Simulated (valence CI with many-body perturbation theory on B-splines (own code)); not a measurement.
**Which ion has this spectrum?**

A relativistic CI+MBPT calculation for an atom or ion with 72 electrons gives these levels (eV):

```tsv
J	Parity	E	g
0	even	0.00	
1	even	49.25	1.50
4	even	53.87	1.05
2	even	54.97	1.17
3	even	55.97	1.09
2	even	101.42	1.35
0	even	101.71	
4	even	103.09	1.13
3	even	103.48	1.20
5	even	105.06	1.09
6	even	106.46	1.07
1	even	106.65	1.03
3	even	107.50	1.04
4	even	108.25	1.04
```

The energies are calculated, and their last digits are not significant.

Q: Which is it?
A. Ts45+
B. Fl42+
C. Og46+
D. Mc43+

A: A. Ts45+, ground level (5d3/2^4) J=0.

Run time: the calculation behind this took 67 s (wall time) on one thread of Intel Xeon at 2.3 GHz. The host was shared, so the time is rough.
